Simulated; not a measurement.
(F)2Al-O-SiH3 (AlSiOF2H3). Charge 0, multiplicity 1. Geometry relaxed at PBE0-D4/def2-SVP.

```xyz
8

Al   -0.4803   -1.4240   -1.0707
F    -2.0576   -1.8749   -1.2316
F     0.6528   -2.2887   -1.8987
O    -0.0455   -0.1357   -0.1036
Si    0.3841    1.1382    0.8564
H    -0.5912    1.2805    1.9776
H     0.3907    2.3939    0.0489
H     1.7470    0.9107    1.4216
```

**Question.** Estimate the harmonic wavenumbers at RKS PBE0-D4/def2-SVP (unscaled). Is this a minimum?

**Answer.** 16, 40, 75, 233, 252, 300, 513, 735, 739, 840, 951, 953, 975, 999, 1180, 2240, 2240, 2241 cm⁻¹. Yes, no mode is imaginary beyond noise. Zero-point energy 92.8 kJ/mol. Run time 52 s (4 threads of Arm Neoverse N1 on a shared host).
